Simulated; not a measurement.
Reactions of C2H6Si, SMILES `CC[SiH]`.

Gas-phase electronic energies from the program, PBE0-D4/def2-TZVP geometries. CBS: MP2 limit from def2 TZ/QZ plus the TZ coupled-cluster correction, frozen cores. This one scheme is used for every species. DFT in def2-TZVPP. def2 core potentials past Kr. For In outer-core shells are correlated without core-valence functions, which leaves a few kJ/mol of doubt a bond. One conformer a species, not always the lowest.

```json
{"reaction": "`CC[SiH]` + NH₃ → `N[SiH]` + `CC`", "PBE-D4 (kJ/mol)": "-133", "ωB97M-V (kJ/mol)": "-136", "MP2/CBS(def2) (kJ/mol)": "-136", "CCSD(T)/CBS(def2) (kJ/mol)": "-133"}
{"reaction": "`CC[SiH]` + `CC(C)OBS` → `CC(C)O[SiH]` + `CCBS`", "PBE-D4 (kJ/mol)": "-24", "ωB97M-V (kJ/mol)": "-24", "MP2/CBS(def2) (kJ/mol)": "-28", "CCSD(T)/CBS(def2) (kJ/mol)": "-25"}
{"reaction": "`CC[SiH]` + `[F][InH][SH]` → `C[CH2][In]([F])[SH]` + `[SiH2]`", "PBE-D4 (kJ/mol)": "19", "ωB97M-V (kJ/mol)": "19", "MP2/CBS(def2) (kJ/mol)": "6", "CCSD(T)/CBS(def2) (kJ/mol)": "9"}
{"reaction": "`CC[SiH]` + `C[O][Al]([F])[O]C` → `CC[Si]F` + `C[O][AlH][O]C`", "PBE-D4 (kJ/mol)": "-10", "ωB97M-V (kJ/mol)": "-10", "MP2/CBS(def2) (kJ/mol)": "0", "CCSD(T)/CBS(def2) (kJ/mol)": "1"}
{"reaction": "`CC[SiH]` + `C[CH2][AlH][CH3]` → `C[CH2][AlH][CH2]C` + `C[SiH]`", "PBE-D4 (kJ/mol)": "8", "ωB97M-V (kJ/mol)": "8", "MP2/CBS(def2) (kJ/mol)": "9", "CCSD(T)/CBS(def2) (kJ/mol)": "8"}
{"reaction": "`CC[SiH]` + `CB[SiH]([SiH3])Cl` → `CC[Si]C` + `B[SiH]([SiH3])Cl`", "PBE-D4 (kJ/mol)": "16", "ωB97M-V (kJ/mol)": "14", "MP2/CBS(def2) (kJ/mol)": "9", "CCSD(T)/CBS(def2) (kJ/mol)": "11"}
{"reaction": "`CC[SiH]` + `CCS` → `CCC(C)S` + `[SiH2]`", "PBE-D4 (kJ/mol)": "32", "ωB97M-V (kJ/mol)": "25", "MP2/CBS(def2) (kJ/mol)": "23", "CCSD(T)/CBS(def2) (kJ/mol)": "22"}
{"reaction": "`CC[SiH]` + `CO[SiH](Cl)O[SiH3]` → `CO[SiH]` + `CC[SiH](Cl)O[SiH3]`", "PBE-D4 (kJ/mol)": "-49", "ωB97M-V (kJ/mol)": "-45", "MP2/CBS(def2) (kJ/mol)": "-43", "CCSD(T)/CBS(def2) (kJ/mol)": "-41"}
{"reaction": "`CC[SiH]` + `C1=COCC1` → `CC1C=COC1` + `C[SiH]`", "PBE-D4 (kJ/mol)": "-16", "ωB97M-V (kJ/mol)": "-19", "MP2/CBS(def2) (kJ/mol)": "-21", "CCSD(T)/CBS(def2) (kJ/mol)": "-19"}
{"reaction": "`CC[SiH]` + H₂S → `[SiH]S` + `CC`", "PBE-D4 (kJ/mol)": "-147", "ωB97M-V (kJ/mol)": "-139", "MP2/CBS(def2) (kJ/mol)": "-143", "CCSD(T)/CBS(def2) (kJ/mol)": "-138"}
```

Largest T1 diagnostic: 0.016, for `[SiH]S`.

Wall-clock times of runs on species here (3 to 16 atoms): PBE-D4/def2-TZVPP single point (28 runs), 0.2 to 19 s each on 2 to 4 threads, plus one NVIDIA H100 GPU for 3 of the runs; B97M-V/def2-TZVPP single point (24 runs), 0.55 to 19 s each on 2 to 4 threads, plus one NVIDIA H100 GPU for one of the runs; PBE0-D4/def2-TZVP relaxation (28 runs), 0.6 s to 4.1 min each on 2 to 4 threads, plus one NVIDIA H100 GPU for 3 of the runs; PBE0-D4/def2-TZVP vibrational analysis (24 runs), 0.9 s to 6.2 min each on 2 to 4 threads, plus one NVIDIA H100 GPU for one of the runs. They ran on various AMD EPYC, Arm Neoverse and Intel Xeon processors (where recorded). Some hosts and some GPUs were shared, so the times are rough. The program was a development build.
